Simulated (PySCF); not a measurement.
Computed with TPSSh-D3(BJ)/def2-TZVP // TPSS-D3(BJ)/def2-SVP (PySCF). Isolated molecules, 0 K electronic values unless said otherwise. 

Reference species: [Hf(CH3)4] (neutral, multiplicity 1).

```
Item                                      Value
-------------------------------------  --------
HOMO–LUMO gap                           5.82 eV
HOMO                                   -6.70 eV
charge on the central atom (Mulliken)    1.34 e
```

Changed species: [Zr(CH3)4] (M = Zr; the reference has M = Hf).

Question: Predict the effect on the HOMO–LUMO gap, HOMO and charge on the central atom (Mulliken).

Answer: the HOMO–LUMO gap falls by 0.39 eV, to 5.43 eV; the HOMO is nearly the same; the charge on the central atom (Mulliken) rises by 0.13 e, to 1.47 e.
